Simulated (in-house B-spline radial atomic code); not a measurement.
# Ionising Rn⁴³⁺ with different functionals

Computed with an all-electron radial atomic-structure program (B-spline basis): scalar-relativistic (spin-free X2C) Hamiltonian, Fermi nucleus of rms radius 5.6915 fm, spin-polarised at highest spin, spherical fractional occupations for the functionals. The ionisation energy is the difference of two self-consistent energies, [Kr] 4d7 → [Kr] 4d6, without Breit or QED terms; ε is the level of the shell that loses the electron (its least bound occupied spin orbital). There is no spin-orbit coupling in this Hamiltonian.

Hybrids are left out here: with spherical fractional occupations of an open shell their exact exchange keeps a self-interaction that integer-occupation calculations don't have.

```json
{"method": "PW91", "rung": "GGA", "ΔSCF (eV)": "2239.7", "-ε(4d) (eV)": "2207.7"}
{"method": "PBEsol", "rung": "GGA", "ΔSCF (eV)": "2239.2", "-ε(4d) (eV)": "2207.2"}
{"method": "BP86", "rung": "GGA", "ΔSCF (eV)": "?", "-ε(4d) (eV)": "?"}
{"method": "revTPSS", "rung": "meta-GGA", "ΔSCF (eV)": "2239.0", "-ε(4d) (eV)": "2207.0"}
{"method": "r2SCAN", "rung": "meta-GGA", "ΔSCF (eV)": "2238.4", "-ε(4d) (eV)": "2207.0"}
{"method": "SCAN", "rung": "meta-GGA", "ΔSCF (eV)": "?", "-ε(4d) (eV)": "?"}
```

Problem. What does BP86 give?

Solution. ΔSCF 2239.8 eV, and -ε(4d) = 2207.7 eV.

Problem. What does SCAN give?

Solution. ΔSCF 2238.5 eV, and -ε(4d) = 2207.1 eV.

Problem. Among the functionals, which spreads more, the ΔSCF values or the orbital energies?

Solution. The ΔSCF values: ΔSCF values span about 1.4 eV and the orbital energies 0.7 eV.

Problem. How do they compare with the NIST value?

Solution. NIST lists 2227 eV ± 4 (tabulated theory, ground level to ground level). Errors run from +11.4 to +12.8 eV. The correlated functionals all miss on the same side by more than they spread, so the cause is common to them (spin-orbit coupling, Breit-QED terms, multiplet and fine-structure energies, or a listed next ion that isn't the cheapest removal here) and closeness doesn't rank the functionals.

Time and hardware: 6 timed runs behind this took 0.17 to 0.31 s of wall time each (median 0.23 s), on one thread (processor not recorded).
